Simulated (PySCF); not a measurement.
Ga2(mu-NMe2)2(H)4 (C₄H₁₆Ga₂N₂), SMILES C[N](C)[GaH2].C[N]([GaH2])C (of the two monomers; the molecule is their bridged dimer), neutral, multiplicity 1.

Geometry: B3LYP-D3(BJ)/def2-SVP. The isomer is the one that the SMILES or the coordinates give; other isomers of the formula were not compared.

Method: TDA-B3LYP/def2-SVP in PySCF 2.14.0.

Vertical excitations. Gas-phase values at a fixed geometry. State labels are in the subgroup C2v.

List the lowest excited states. (Estimate from the structure and the level; the computed values follow.)


| state | symmetry | energy (eV) | λ (nm) | f | main pairs |
|---|---|---|---|---|---|
| S1 | A2 | 5.91 | 210 | 0.000 | HOMO→LUMO 99 % |
| S2 | B1 | 6.39 | 194 | 0.013 | HOMO−1→LUMO 97 % |
| S3 | A2 | 6.82 | 182 | 0.000 | HOMO−2→LUMO 98 % |
| S4 | B2 | 6.88 | 180 | 0.000 | HOMO−3→LUMO 97 % |
| S5 | B1 | 6.90 | 180 | 0.047 | HOMO→LUMO+1 99 % |
| S6 | A2 | 7.21 | 172 | 0.000 | HOMO−1→LUMO+1 99 % |
| T1 | A2 | 5.74 | 216 | 0 | HOMO→LUMO 97 % |
| T2 | B1 | 6.07 | 204 | 0 | HOMO−1→LUMO 95 % |
Triplets are in the Tamm–Dancoff approximation.
